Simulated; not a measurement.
Series Cp2ZrX2: PBE0-D4/def2-SVP single points on relaxed structures, gas phase. Core potentials for Zr, no spin–orbit coupling. A negative affinity means that the extra electron isn't bound at that geometry and level; within about 0.2 eV of zero the sign isn't settled. Binding counts from free atoms in the multiplicity of their measured ground term, without zero-point energy. Singlets are spin-restricted. Sets without diffuse functions give affinities that are too small. Names give formal oxidation states. A dash marks a value that wasn't run or was left out as unsound. The structures are stationary points that may keep the symmetry of their start. Remarks come from the PBE and PBE0 runs and from stability tests at other levels; not every state was tested. A HOMO above zero means that the electron is unbound at that level and held by the basis, or that self-interaction error raises the level; the energy of removing that electron tells which. HOMO above LUMO (over both spins in singlets and doublets, within one spin in higher multiplets; at PBE or PBE0), or a gap under 0.15 eV within one spin, warns that the state may not be the lowest or that an electron is smeared out.

**Question.** Estimate the order by vertical EA (eV), lowest first.
A. ZrCp2(OH)2 (C10H12O2Zr) (singlet)
B. ZrCp2Cl2 (C10H10Cl2Zr) (singlet)
C. ZrCp2(CCH)2 (C14H12Zr) (singlet)

**Answer.** A (-1.18), B (0.42), C (0.65).

In full:

| species | atoms | state | geometry | HOMO (eV) | LUMO (eV) | gap (eV) | vertical IE (eV) | vertical EA (eV) | vertical triplet (eV) | binding per atom (eV) | point group (within 0.1 Å) | remarks |
| --- | --- | --- | --- | --- | --- | --- | --- | --- | --- | --- | --- | --- |
| ZrCp2Cl2 (C10H10Cl2Zr) | 23 | singlet | PBE-D4/def2-SVP | -6.97 | -1.80 | 5.17 | 8.54 | 0.42 | 3.63 | 5.09 | – | HOMO above zero (-1 doublet) |
| ZrCp2(OH)2 (C10H12O2Zr) | 25 | singlet | r2SCAN-D4/def2-SVP | -6.61 | -0.29 | 6.33 | 8.21 | -1.18 | 4.72 | 5.04 | C2 | HOMO above zero (-1 doublet), gap within one spin near zero at PBE or PBE0 (triplet) |
| ZrCp2(CN)2 (C12H10N2Zr) | 25 | singlet | PBE-D4/def2-SVP | -7.85 | -2.91 | 4.94 | – | – | – | 5.32 | – | HOMO above zero (-1 doublet) |
| ZrCp2(CCH)2 (C14H12Zr) | 27 | singlet | PBE-D4/def2-SVP | -6.71 | -1.95 | 4.76 | 8.20 | 0.65 | 3.30 | 5.20 | – | gap within one spin near zero at PBE or PBE0 (+1 doublet), HOMO above zero (-1 doublet), gap within one spin near zero at PBE or PBE0 (triplet) |
| ZrCp2(SeMe)2 (C12H16Se2Zr) | 31 | singlet | PBE-D4/def2-SVP | -5.44 | -1.49 | 3.96 | – | – | – | 4.72 | – | HOMO above zero (-1 doublet) |

The gap (eV) runs from 3.96 (ZrCp2(SeMe)2) to 6.33 (ZrCp2(OH)2). The vertical IE (eV) runs from 8.20 (ZrCp2(CCH)2) to 8.54 (ZrCp2Cl2). The vertical EA (eV) runs from -1.18 (ZrCp2(OH)2) to 0.65 (ZrCp2(CCH)2). The vertical triplet (eV) runs from 3.30 (ZrCp2(CCH)2) to 4.72 (ZrCp2(OH)2).

Timing: 23 of the runs behind this (inputs of 23 to 31 atoms) took 7.5 s to 4.2 min of wall time each (median 30 s), on 2 to 4 threads of various AMD EPYC and Arm Neoverse processors, plus one NVIDIA H100 GPU for 6 of the runs. Of these: PBE-D4/def2-SVP relaxation (4 runs, 23 to 31 atoms), 19 s to 2.4 min each on 2 to 4 threads, plus one NVIDIA H100 GPU for 2 of the runs; PBE0-D4/def2-SVP single point (14 runs, 23 to 31 atoms), 7.5 s to 4.2 min each on 2 to 4 threads, plus one NVIDIA H100 GPU for 2 of the runs; r2SCAN-D4/def2-SVP relaxation (25 atoms), 72 s on 4 threads. Launch command of the longest: `dft run in.yaml --threads 4 --pin off --events-out ev --progress --plain --max-ram 6963MiB`. Each time covers all that its run computed. The hosts and some GPUs were shared, and the program was a development build.
